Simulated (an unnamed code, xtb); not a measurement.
**Relative energy of two structures of CH6BGaS**

We compare I, `B[CH2][GaH][SH]`, a singlet, with II, a singlet given by its coordinates. Both are isolated molecules in the gas phase, relaxed with B3LYP-D3(BJ)/def2-SVP; the shapes shown needn't be the lowest conformers.

I (Å):

```
atom    x (Å)    y (Å)    z (Å)
   C   0.0550  -2.6773   0.5495
   B   0.7267  -1.3946   1.0291
  Ga   0.9006  -2.9026  -1.2675
   S   0.6631  -1.3053  -2.7851
   H   0.2989  -3.6132   1.0722
   H  -1.0164  -2.6086   0.2989
   H   1.7750  -1.4299   1.6321
   H   0.2694  -0.3120   0.7417
   H   1.6856  -4.1804  -1.7102
   H   0.0019  -0.4592  -1.9615
```

II (Å):

```csv
atom,x (Å),y (Å),z (Å)
C,-0.4818,0.0137,-2.9767
B,0.5457,-0.1080,-0.2329
Ga,-1.7650,0.3663,0.2258
S,-0.1002,1.1385,-1.5850
H,-0.8526,0.6136,-3.8188
H,0.4356,-0.5125,-3.2756
H,-1.2423,-0.7308,-2.6954
H,-0.2697,-1.0643,-0.1953
H,0.4113,0.5221,0.8318
H,1.6696,-0.5179,-0.4111
```

Close contacts (Å): C1–S4 1.83, B2–Ga3 2.40, B2–S4 1.95, Ga3–S4 2.58, C1–H5 1.10, C1–H6 1.10, C1–H7 1.10, B2–H8 1.26, B2–H9 1.24, B2–H10 1.21, Ga3–H8 2.11.

Q: Estimate E(II) − E(I) at the level CCSD(T)/def2-SVP + ΔMP2/def2-TZVPP.

A: Not settled: CCSD(T)/def2-SVP + ΔMP2/def2-TZVPP gives E(II) − E(I) = −2.1 kcal/mol, but this leans on the basis-set step: CCSD(T) alone gives −0.1 kcal/mol.

The same difference at several levels:

| level | geometry | E(II) − E(I) (kcal/mol) | departure from the last row (kcal/mol) | job, with rough time for the two |
| --- | --- | --- | --- | --- |
| B3LYP-D3(BJ)/def2-SVP | B3LYP-D3(BJ)/def2-SVP | −7.4 | −5.3 | optimisation, 2.2 min |
| HF/def2-SVP | B3LYP-D3(BJ)/def2-SVP | +10.9 | +13.0 | part of the CCSD(T) run |
| MP2/def2-SVP | B3LYP-D3(BJ)/def2-SVP | +2.7 | +4.8 | part of the CCSD(T) run |
| CCSD(T)/def2-SVP | B3LYP-D3(BJ)/def2-SVP | −0.1 | +2.0 | single point |
| CCSD(T)/def2-SVP + ΔMP2/def2-TZVPP | B3LYP-D3(BJ)/def2-SVP | −2.1 |  | single point, 55 s |

HF/def2-SVP, MP2/def2-SVP put the two in the other order. CCSD(T)/def2-SVP finds them nearly level. The largest departure from CCSD(T)/def2-SVP + ΔMP2/def2-TZVPP is that of HF/def2-SVP, 13.0 kcal/mol. Levels run at GFN2-xTB geometries aren't shown. The last row adds to CCSD(T) the change of the MP2 difference between the two basis sets, here −2.0 kcal/mol.

With harmonic frequencies from B3LYP-D3(BJ)/def2-SVP (ideal gas, rigid rotor, one conformer each, 298.15 K, 1 atm): on the last row, ΔE + ΔZPE = +1.2 kcal/mol. A mode under 50 cm⁻¹ makes harmonic enthalpies and free energies unreliable, so none is given.

The correlated steps freeze 16 core orbitals; the filled d shell of Ga is correlated, in a basis made for valence electrons. Codes used: unnamed code; the last row on 2 threads of Arm Neoverse N1 on a shared host.

Cost: 14 timed runs behind this (inputs of 10 atoms), on 2 threads of Arm Neoverse N1. The machines were shared, and the unnamed code was a development build.
